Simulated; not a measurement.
The numbers below are computed, except where a source is named.
Coulomb parameter of the 5f shell of the californium ion Cf2+ in the model configuration [Rn] 5f8.5 7s1.5, as a second difference U = [E(n + 0.25) + E(n - 0.25) - 2 E(n)] / (0.25)^2 with all orbitals relaxed. "Bare": the charge of the atom changes with n. "Screened": the 7s shell takes up the change at fixed total charge, which measures U(5f,5f) + U(7s,7s) - 2 U(5f,7s). Level of theory: Dirac Kohn-Sham, PBE, spin-unpolarised, spherical densities, finite nucleus; open shells are shared between the two j in proportion to 2j + 1; Fermi nuclear charge, rms radius 5.84 fm (estimated from 0.836 A^(1/3) + 0.57 fm) (a radial shooting solver on a logarithmic mesh with Libxc functionals).

\begin{tabular}{lrr}
case & configuration & E - E(n) (eV) \\ \hline
start & [Rn] 5f8.5 7s1.5 & 0.000 \\
bare +0.25 & [Rn] 5f8.75 7s1.5 & -6.294 \\
bare -0.25 & [Rn] 5f8.25 7s1.5 & 7.212 \\
screened +0.25 & [Rn] 5f8.75 7s1.25 & -2.119 \\
screened -0.25 & [Rn] 5f8.25 7s1.75 & 2.405 \\
\end{tabular}

U(bare) = 14.695 eV, U(screened by 7s) = 4.575 eV.

Time and hardware: 5 timed runs behind this took 0.18 to 0.19 s of wall time each (median 0.19 s), on one thread (processor not recorded).
